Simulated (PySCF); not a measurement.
Screening by computed properties: pick the candidate that meets the target.

Species are written as SMILES; each is one conformer at its optimised geometry, gas phase, non-relativistic unless stated. Electronic properties by PySCF.

The conformers computed, where there is a choice (atom-mapped SMILES and torsion angles):
- `[CH3:1][P:2]([n:3]1[cH:4][cH:5][cH:6][cH:7]1)[C:8]([F:9])([F:10])[F:11]`: C1–P2–N3–C4 141°, C1–P2–C8–F9 -72°
- `[CH3:1][CH2:2][n:3]1[cH:4][p:5][c:6]([C:7]([F:8])([F:9])[F:10])[cH:11]1`: C1–C2–N3–C4 -87°, P5–C6–C7–F8 -26°
- `[CH2:1]=[CH:2][P:3]([CH2:4][CH2:5][C:6]#[N:7])[C:8]([F:9])([F:10])[F:11]`: C1–C2–P3–C4 -35°, C2–P3–C4–C5 -168°, P3–C4–C5–C6 -170°, C2–P3–C8–F9 179°
- `[O:1]=[N:2]/[CH:3]=[CH:4]/[Cl:5]`: O1–N2–C3–C4 -34°
- `[CH3:1][O:2][C:3](=[O:4])[c:5]1[cH:6][cH:7][cH:8][c:9]([CH3:10])[p:11]1`: C1–O2–C3–O4 0°, O2–C3–C5–C6 180°
- `[CH3:1][C:2](=[O:3])[c:4]1[p:5][cH:6][o:7][c:8]1[CH:9]1[CH2:10][CH2:11]1`: C1–C2–C4–P5 1°, O7–C8–C9–C10 34°
- `[O:1]=[C:2]([OH:3])[SiH2:4][N:5]([SiH3:6])[SiH3:7]`: O1–C2–Si4–N5 1°, C2–Si4–N5–Si6 -2°, H–O3–C2–O1 0°

Problem. Wanted: HOMO–LUMO gap below 5.7 eV (PBE0/pcSseg-1) and HOMO energy below -6.8 eV (PBE0/pcSseg-1), at GFN2-xTB geometries. Which candidate meets both?
A. `[C-]#[S+]`
B. `[SiH3][Si]([SiH3])([SiH3])[SiH3]`
C. `C=CP(CCC#N)C(F)(F)F`
D. `CCN1C=PC(C(F)(F)F)=C1`
E. `O=N/C=C/Cl`
F. `COC(=O)c1cccc(C)p1`
G. `CP(n1cccc1)C(F)(F)F`

Solution. F. Computed values:
| species | HOMO–LUMO gap | HOMO energy |
| --- | --- | --- |
| O=N/C=C/Cl | 3.43 eV | -6.70 eV |
| COC(=O)c1cccc(C)p1 | 5.13 eV | -7.16 eV |
| CCN1C=PC(C(F)(F)F)=C1 | 6.21 eV | -6.85 eV |
| CP(n1cccc1)C(F)(F)F | 6.43 eV | -6.55 eV |
| [C-]#[S+] | 6.66 eV | -8.87 eV |
| C=CP(CCC#N)C(F)(F)F | 6.78 eV | -7.71 eV |
| [SiH3][Si]([SiH3])([SiH3])[SiH3] | 7.95 eV | -8.31 eV |

Problem. Wanted: dipole moment above 2.1 D (PBE0/pcSseg-1) and smallest rotational constant above 1 GHz (GFN2-xTB), at GFN2-xTB geometries. Which candidate meets both?
A. `CCN1C=PC(C(F)(F)F)=C1`
B. `CP(n1cccc1)C(F)(F)F`
C. `O=C(O)[SiH2]N([SiH3])[SiH3]`
D. `O=N/C=C/Cl`
E. `CC(=O)c1pcoc1C1CC1`
F. `[C-]#[S+]`

Solution. D. Computed values:
| species | dipole moment | smallest rotational constant |
| --- | --- | --- |
| O=C(O)[SiH2]N([SiH3])[SiH3] | 1.42 D | 0.710 GHz |
| [C-]#[S+] | 1.80 D | 25.029 GHz |
| CC(=O)c1pcoc1C1CC1 | 1.98 D | 0.557 GHz |
| CP(n1cccc1)C(F)(F)F | 2.18 D | 0.643 GHz |
| O=N/C=C/Cl | 2.39 D | 1.619 GHz |
| CCN1C=PC(C(F)(F)F)=C1 | 6.21 D | 0.500 GHz |

Run times: 9 timed runs behind this (PBE0/pcSseg-1 NMR shielding; inputs of 2 to 20 atoms) needed 2 s to 3.1 min of wall time each (median 51 s), on one thread of Arm Neoverse V1 (where recorded). Some hosts were shared, so the times are rough.
